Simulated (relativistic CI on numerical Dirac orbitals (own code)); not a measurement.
**Energy levels of No⁵⁶⁺**

Computed by Dirac-Coulomb-Breit CI, KLI orbitals optimised for each configuration, QED by a radiative potential, unscaled Slater integrals (own radial code, finite nucleus).

Configurations in the expansion (outside the closed core [Ar] 3d10): 4s²4p⁶4d¹⁰, 4s²4p⁶4d⁹4f, 4s²4p⁵4d¹⁰4f, 4s4p⁶4d¹⁰4f, 4s²4p⁶4d⁹5s, 4s²4p⁶4d⁹5p, 4s²4p⁶4d⁹5d, 4s²4p⁵4d¹⁰5s, 4p⁶4d¹⁰4f², 4p⁶4d⁹4f³, 4p⁵4d¹⁰4f³, 4p⁶4d⁹4f²5s, 4p⁶4d⁹4f²5p, 4p⁶4d⁹4f²5d. Double excitations out of closed p, d and f shells are left out; levels of such configurations are missing from the list, as are those of other unlisted configurations, and high levels can miss mixing partners. These lack a partner that the ground configuration has and come out too high: 4s²4p⁵4d¹⁰5s.

```csv
No.,Configuration,Term,J,E (10³ cm⁻¹),%,Next component (%),Landé g
1,4s²4p⁶4d¹⁰,¹S,0,0.0,100,,
2,4s²4p⁶4d⁹4f,³P°,0,2639.3,100,,
3,4s²4p⁶4d⁹4f,³P°,1,2685.9,70,30 ³D°,1.187
4,4s²4p⁶4d⁹4f,³H°,5,2729.1,54,41 ¹H°,1.018
5,4s²4p⁶4d⁹4f,³D°,2,2742.1,53,27 ³F°,1.066
6,4s²4p⁶4d⁹4f,³F°,3,2777.3,56,18 ³G°,1.047
7,4s²4p⁶4d⁹4f,³G°,4,2784.6,50,26 ¹G°,1.019
8,4s²4p⁶4d⁹4f,³H°,6,2930.9,100,,1.158
9,4s²4p⁶4d⁹4f,¹D°,2,2945.3,51,33 ³P°,1.116
10,4s²4p⁶4d⁹4f,³F°,4,2997.5,66,31 ¹G°,1.151
11,4s²4p⁶4d⁹4f,³G°,5,3019.8,82,17 ¹H°,1.155
12,4s²4p⁶4d⁹4f,³D°,3,3028.9,47,43 ¹F°,1.128
13,4s²4p⁶4d⁹4f,³D°,1,3139.5,58,27 ³P°,0.835
14,4s²4p⁶4d⁹4f,³H°,4,3463.3,82,15 ¹G°,0.828
15,4s²4p⁶4d⁹4f,³F°,2,3492.4,50,39 ¹D°,0.866
16,4s²4p⁶4d⁹4f,³G°,3,3558.7,69,26 ¹F°,0.825
17,4s²4p⁶4d⁹4f,³P°,2,3669.4,44,42 ³D°,1.251
18,4s²4p⁶4d⁹4f,³H°,5,3709.6,45,41 ¹H°,1.034
19,4s²4p⁶4d⁹4f,³F°,3,3748.2,41,35 ³D°,1.131
20,4s²4p⁶4d⁹4f,³G°,4,3761.6,47,28 ¹G°,1.065
21,4s²4p⁶4d⁹4f,¹P°,1,3892.4,85,11 ³D°,0.954
22,4s²4p⁵4d¹⁰4f,³D,1,5950.2,100,,0.491
23,4s²4p⁵4d¹⁰4f,³G,4,6009.3,55,41 ¹G,1.027
24,4s²4p⁵4d¹⁰4f,³D,2,6017.6,58,40 ³F,0.952
25,4s²4p⁵4d¹⁰4f,³F,3,6051.0,51,23 ³G,0.992
26,4s²4p⁵4d¹⁰4f,³G,5,6208.6,100,,1.191
27,4s²4p⁵4d¹⁰4f,¹F,3,6251.3,45,41 ³D,1.131
28,4s²4p⁵4d¹⁰4f,³F,4,6293.2,70,25 ¹G,1.170
29,4s²4p⁵4d¹⁰4f,¹D,2,6307.8,63,21 ³D,0.978
30,4s²4p⁶4d⁹5s,³D,3,8087.2,100,,1.325
31,4s²4p⁶4d⁹5s,¹D,2,8102.9,58,42 ³D,1.059
32,4s²4p⁶4d⁹5s,³D,1,8840.0,100,,0.488
33,4s²4p⁶4d⁹5p,³P°,2,8840.8,50,34 ³D°,1.288
34,4s²4p⁶4d⁹5s,³D,2,8849.6,58,42 ¹D,1.088
35,4s²4p⁶4d⁹5p,³F°,3,8851.7,45,33 ¹F°,1.100
36,4s²4p⁶4d⁹5p,³F°,2,9596.0,76,19 ¹D°,0.754
37,4s²4p⁶4d⁹5p,³D°,1,9621.4,49,32 ¹P°,0.832
38,4s²4p⁵4d¹⁰4f,³G,3,9998.0,73,20 ¹F,0.817
39,4s²4p⁵4d¹⁰4f,³F,2,10080.4,44,35 ¹D,0.878
40,4s²4p⁵4d¹⁰4f,³D,3,10229.9,53,31 ³F,1.191
41,4s²4p⁵4d¹⁰4f,³G,4,10250.7,41,34 ¹G,1.075
42,4s²4p⁶4d⁹5p,³F°,4,10488.4,100,,1.242
43,4s²4p⁶4d⁹5p,¹D°,2,10496.7,47,40 ³P°,1.200
44,4s²4p⁶4d⁹5p,¹P°,1,10499.5,59,32 ³P°,1.112
45,4s²4p⁶4d⁹5p,³D°,3,10526.2,71,27 ¹F°,1.232
```

Energies count from the lowest computed level; ° marks odd parity.

The mean weight of the leading LS term, summed over parents, in these 45 levels is 65 %, and that of the leading jj configuration (from the same eigenvectors) 98 %, so jj coupling describes them better and the LS labels are nominal.

At this charge energies of transitions that change n are usually good to better than 1 %, and those within a shell (Δn = 0) to a few per cent.

LS names give the leading component of a level, which can be under half, so a name can repeat, a term be missing and a line seem to break the LS rules.

Cost: the calculation behind this took 3.3 s (wall time) on one thread of Arm Neoverse N1. The host was shared with other jobs, which can slow a run.
